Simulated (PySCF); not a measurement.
Geometry:
| atom | x (Å) | y (Å) | z (Å) |
| --- | --- | --- | --- |
| Mo1 | 0.002 | -0.003 | -0.314 |
| N2 | -0.012 | -0.008 | 2.012 |
| H3 | -0.747 | -0.608 | 2.385 |
| H4 | -0.167 | 0.920 | 2.405 |
| H5 | 0.866 | -0.348 | 2.402 |
| C6 | 0.010 | -0.011 | -2.289 |
| O7 | 0.016 | -0.018 | -3.440 |
| C8 | 2.043 | 0.006 | -0.348 |
| O9 | 3.188 | 0.012 | -0.412 |
| C10 | -2.040 | -0.003 | -0.359 |
| O11 | -3.183 | -0.002 | -0.432 |
| C12 | -0.004 | 2.038 | -0.367 |
| O13 | -0.009 | 3.182 | -0.442 |
| C14 | 0.003 | -2.045 | -0.345 |
| O15 | 0.000 | -3.189 | -0.412 |

Method: shieldings: GIAO PBE0/pcSseg-1 (def2-TZVP on Mo), PBE0-D3(BJ)/def2-SVP geometry, in PySCF 2.14.0 with density-fitted response routines (a single conformation, one averaged value for each set of equivalent atoms, scalar relativity only through the core potential, no solvent model).

Shifts are taken against calculated references (same method and geometry level): ¹³C, ¹H vs TMS; ¹⁵N vs NH3; ¹⁷O against H2O.

```tsv
atoms	nucleus	count	δ (ppm)
C8/C10/C12/C14	¹³C	4	216.1
C6	¹³C	1	?
O9/O11/O13/O15	¹⁷O	4	418.7
H3/H4/H5	¹H	3	?
O7	¹⁷O	1	423.4
N2	¹⁵N	1	-14.7
```

Fill in the missing shifts.

Answers


- C6: 223.9 ppm, carbon bonded to Mo, O
- H3/H4/H5: 0.87 ppm, hydrogen on a nitrogen bonded to Mo

Mo is described by an effective core potential, so it has no shielding of its own here; spin–orbit effects on the atoms bonded to it, which can be large, are absent, and the values of these neighbours are rough. OH/NH shifts are gas-phase values; hydrogen bonding in solution moves them, usually downfield. Shifts are as computed, not scaled to solution data. Of 1211 compounds with measured shifts, 218 miss one by over three times the rms of a fit or turn the order of signals round; such compounds aren't used in these exercises. Unscaled 17O shifts of doubly bonded oxygen tend to come out too high, by tens of ppm or more. Experimental scales use liquid or dissolved standards, which lie at an offset from isolated NH3 (liquid NH3: subtract about 20 ppm) and H2O (liquid H2O: subtract about 36 ppm).

Run time: the PBE0/pcSseg-1 Mo:def2-TZVP NMR shielding run behind this (15 atoms in its input) took 2.8 min of wall time on one thread of AMD EPYC, with a peak memory of 1.3 GiB. The host was shared with other jobs.
